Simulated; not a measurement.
Trend from Rf3+ to Hs3+: ionisation energy by Delta-SCF between NIST ground configurations, and size. Calculated with a radial shooting solver on a logarithmic mesh with Libxc functionals: Dirac Kohn-Sham, PBE, spin-unpolarised, spherical densities, finite nucleus; open shells are shared between the two j in proportion to 2j + 1; Fermi nuclear charge, rms radius of each element as measured or else 0.836 A^(1/3) + 0.57 fm.

| species | configuration | IE (eV) | NIST (eV) | kind | r at 0.001 e/bohr^3 (bohr) |
|---|---|---|---|---|---|
| Rf3+ | [Rn] 5f14 7s1 | 31.954 | 31.87 | theory | 3.81 |
| Db3+ | [Rn] 5f14 6d2 | 32.581 | 33 | theory | 3.61 |
| Sg3+ | [Rn] 5f14 6d3 | 34.504 | 35.5 | semi-emp. | 3.66 |
| Bh3+ | [Rn] 5f14 6d4 | 36.403 | 37.3 | semi-emp. | 3.67 |
| Hs3+ | [Rn] 5f14 6d4 7s1 | 37.874 | 37.7 | semi-emp. | 3.78 |

Reference values: NIST Atomic Spectra Database (exp. = measured, semi-emp. = semi-empirical, theory = theoretical value adopted there). Spin polarisation and multiplet splitting are left out, so open shells lie too high by an amount that depends on their filling. Sharing an open shell by 2j + 1 raises it above the true ground level by a part of the spin-orbit splitting, which enters the differences from NIST.

Beside tabulated values, note that spin-unpolarised runs miss the spin-polarisation part of the exchange energy of open shells.

Time and hardware: 10 timed runs behind this took 0.26 to 0.28 s of wall time each (median 0.27 s), on one thread (processor not recorded).
